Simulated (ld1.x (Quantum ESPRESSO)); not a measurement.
# Reading a pseudo-wave (neptunium (Np))

Columns: radius, all-electron u(r) and pseudo u(r) of the 6d shell (level -2.26 eV) of neptunium in the configuration [Xe] 4f14 5d10 5f4 6s2 6p6 6d1 7s2 7p0; PBE, scalar-relativistic, RRKJ scheme, ld1.x (Quantum ESPRESSO) 7.5.

| r (bohr) | all-electron | pseudo |
| --- | --- | --- |
| 0.178 | -0.0627 | -0.0014 |
| 0.355 | -0.0861 | -0.0104 |
| 0.533 | 0.1867 | -0.0335 |
| 0.710 | 0.2595 | -0.0738 |
| 0.888 | 0.1539 | -0.1317 |
| 1.065 | -0.0181 | -0.2035 |
| 1.243 | -0.1898 | -0.2841 |
| 1.420 | -0.3318 | -0.3654 |
| 1.598 | -0.4391 | -0.4413 |
| 1.775 | -0.5128 | -0.5048 |
| 1.953 | -0.5595 | -0.5530 |
| 2.130 | -0.5847 | -0.5838 |
| 2.308 | -0.5941 | -0.5983 |
| 2.485 | -0.5922 | -0.5989 |
| 2.662 | -0.5823 | -0.5890 |
| 2.840 | -0.5670 | -0.5720 |
| 3.018 | -0.5481 | -0.5509 |
| 3.195 | -0.5271 | -0.5281 |
| 3.373 | -0.5046 | -0.5048 |
| 3.550 | -0.4815 | -0.4815 |
| 3.728 | -0.4580 | -0.4580 |
| 3.905 | -0.4346 | -0.4346 |
| 4.083 | -0.4113 | -0.4113 |
| 4.260 | -0.3885 | -0.3885 |
| 4.438 | -0.3662 | -0.3662 |
| 4.615 | -0.3447 | -0.3447 |

Q: How many radial nodes do the two functions have?

A: The all-electron 6d function has n − l − 1 = 3 (the table is too coarse to show those close to the nucleus); the pseudo-wave has 0, since the states of the same l below it are removed with the core.

Q: At about which radius was the pseudo-wave matched?

A: 3.55 bohr, where the columns begin to agree (steps of 0.18 bohr).

Q: Is the pseudo-wave norm-conserving?

A: Yes: the RRKJ scheme keeps the norm inside the radius equal to the all-electron one, which fixes the energy derivative of the logarithmic derivative at the level.

Time and hardware: the calculation behind this needed 2.8 s (wall time) on one thread (processor not recorded).
